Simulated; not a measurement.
Reactions of `FC(F)(F)OBCl`.

Calculated with an electronic-structure code (gas phase, PBE0-D4/def2-TZVP geometries, no zero-point term in ΔE). CBS: MP2 limit from def2 TZ/QZ plus the TZ coupled-cluster correction, frozen cores. This one scheme is used for every species, atoms too. Open shells (•) are unrestricted, without spin–orbit coupling. Spin–orbit coupling would lower the free atoms: a little for B, C, Cl, F, O. def2 core potentials past Kr. Bonds to Te are less sure, by a few kJ/mol each and by 10 to 20 or more in all where they break to atoms, as the def2 sets lack core-valence functions. Each species was taken in one conformer, which may not be the lowest.

```
                                                     reaction  HF/CBS(def2) (kcal/mol)  CCSD(T)/CBS(def2) (kcal/mol)
          `FC(F)(F)OBCl` + `N=C=O` → `O=C=NBCl` + `OC(F)(F)F`                      2.0                           2.6
        `FC(F)(F)OBCl` + silanol → `[SiH3]OBCl` + `OC(F)(F)F`                     -6.7                          -6.4
          `FC(F)(F)OBCl` + `C=CF` → `C=C(F)BCl` + `OC(F)(F)F`                     24.6                          21.8
              `FC(F)(F)OBCl` → B• + C• + Cl• + 3 F• + H• + O•                    550.0                         782.7
        `FC(F)(F)OBCl` + `OB(O)S` → `OB(O)SC(F)(F)F` + `OBCl`                      8.9                           1.2
  `FC(F)(F)OBCl` + disilane → `[SiH3][SiH2]BCl` + `OC(F)(F)F`                     36.2                          31.1
                 `FC(F)(F)OBCl` + HCl → `FC(F)(F)Cl` + `OBCl`                     10.5                           5.6
             `FC(F)(F)OBCl` + H₂Te → `ClB[TeH]` + `OC(F)(F)F`                     19.0                          12.5
`FC(F)(F)OBCl` + `OCC(F)(F)F` → `FC(F)(F)COBCl` + `OC(F)(F)F`                     -3.7                          -4.1
                   `FC(F)(F)OBCl` + H–F → `FBOC(F)(F)F` + HCl                    -18.7                         -13.5
```

Largest T1 diagnostic: 0.018, for `N=C=O`.

Wall-clock times of runs on species here (2 to 11 atoms): PBE0-D4/def2-TZVP relaxation (21 runs), 0.65 to 67 s each on 2 to 4 threads, plus one NVIDIA H100 GPU for 3 of the runs; PBE0-D4/def2-TZVP vibrational analysis (18 runs), 1.2 s to 3.2 min each on 2 to 4 threads. They ran on various AMD EPYC, Arm Neoverse and Intel Xeon processors (where recorded). Some hosts and some GPUs were shared, so the times are rough. The program was a development build.
